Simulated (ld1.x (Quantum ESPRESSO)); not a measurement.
# Building the RRKJ potential for lutetium (PBEsol, scalar-relativistic).

Lu (Z = 71), norm-conserving RRKJ (Kleinman–Bylander form), made with ld1.x (Quantum ESPRESSO) 7.5 (PBEsol, scalar-relativistic). Core [Kr] 4d10, reference 4f14 5s2 5p6 5d1 6s0 6p0 (charge +2). Waves: 5p (bound): rc 1.90 bohr; 5d (bound): rc 2.10 bohr; 4f (bound): rc 1.15 bohr; 5s (bound): rc 1.90 bohr. Local part: the s channel. Core correction: none. rho0 = 0.01.

All-electron outer shells of the reference configuration (PBEsol, scalar-relativistic, ld1.x):

| shell | level (eV) | outermost node (bohr) | outermost maximum (bohr) |
| --- | --- | --- | --- |
| 4p | -372.50 | 0.25 | 0.47 |
| 4d | -206.45 | 0.23 | 0.48 |
| 5s | -75.80 | 0.57 | 1.04 |
| 5p | -46.36 | 0.61 | 1.19 |
| 4f | -24.34 | – | 0.47 |
| 6s | -16.30 | 1.40 | 2.75 |
| 5d | -15.01 | 0.68 | 1.73 |
| 6p | -11.19 | 1.68 | 3.49 |

(1) Estimate the cutoffs (Ry, on a coarse ladder) from which the occupation-weighted sum of valence levels, in a spherical-Bessel basis at the reference potential, stays within 10 and 1 mRy of its value at 400 Ry.

(2) What does a ghost test show?

(3) Which valence shell sets the plane-wave cutoff?

Answers

(1) 230 Ry and over 300 Ry.

(2) No extra level below or beside the all-electron valence levels (p, d, f, s tested).

(3) 4f: its level needs 230 Ry to come within 1 mRy, against 50 Ry for 5s.

Its largest configuration-test error is +4832 meV (4f13 5s2 5p6 5d1 6s2 6p0), which is poor. 4 of 7 tests not solved or not reliable. Not counted: 4f14 5s2 5p6 5d0 6s2 6p1 (pseudo-atom not self-consistent, printed error -6960 eV); 4f14 5s2 5p6 5d1 6s0 6p2 (pseudo-atom not self-consistent, printed error -6958 eV); 4f14 5s2 5p6 5d1 6s2 6p0 (pseudo-atom not self-consistent, printed error -6955 eV); 1 more.

Cost: the calculation behind this took 16 s (wall time) on one thread (processor not recorded).
